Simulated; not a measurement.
Q: The mean radii <r> (bohr) of the occupied orbitals of an atom or ion are listed with their occupations. All-electron calculation, scalar-relativistic Kohn-Sham, PBE, spin-polarised, spherical densities, finite nucleus; Fermi nuclear charge, rms radius of each element as measured or else 0.836 A^(1/3) + 0.57 fm. Program: a radial shooting solver on a logarithmic mesh with Libxc functionals.

| orbital | occ. | <r> |
|---|---|---|
| 1s up | 1 | 0.01301 |
| 1s down | 1 | 0.01301 |
| 2s up | 1 | 0.05460 |
| 2s down | 1 | 0.05460 |
| 2p up | 3 | 0.05131 |
| 2p down | 3 | 0.05131 |
| 3s up | 1 | 0.1409 |
| 3s down | 1 | 0.1409 |
| 3p up | 3 | 0.1459 |
| 3p down | 3 | 0.1459 |
| 3d up | 5 | 0.1329 |
| 3d down | 5 | 0.1329 |
| 4s up | 1 | 0.3041 |
| 4s down | 1 | 0.3041 |
| 4p up | 3 | 0.3288 |
| 4p down | 3 | 0.3288 |
| 4d up | 5 | 0.3406 |
| 4d down | 5 | 0.3405 |
| 4f up | 7 | 0.3339 |
| 4f down | 7 | 0.3338 |
| 5s up | 1 | 0.6273 |
| 5s down | 1 | 0.6255 |
| 5p up | 3 | 0.7080 |
| 5p down | 3 | 0.7054 |
| 5d up | 5 | 0.8265 |
| 5d down | 5 | 0.8224 |
| 6s up | 1 | 1.373 |
| 6s down | 1 | 1.385 |
| 6p up | 3 | 1.683 |
| 6p down | 2 | 1.718 |
| 5f up | 7 | 1.262 |
| 6f up | 1 | 5.821 |

Name the element and its charge. Open shells, if any, are filled with parallel spins first.

A: Z = 95, americium, charge +2: Am2+ in [Hg] 5f7 6p5 6f1. The 1s radius gives Z: for a bare nucleus <r> = (2 gamma + 1)/(2Z) with gamma = sqrt(1 - (Z/c)^2), 0.01285 bohr for Z = 95, and screening makes it slightly larger (0.01301 here). The occupations add up to 93, and the charge is Z minus that.

The calculation behind this took 0.48 s (wall time) on one thread (processor not recorded).
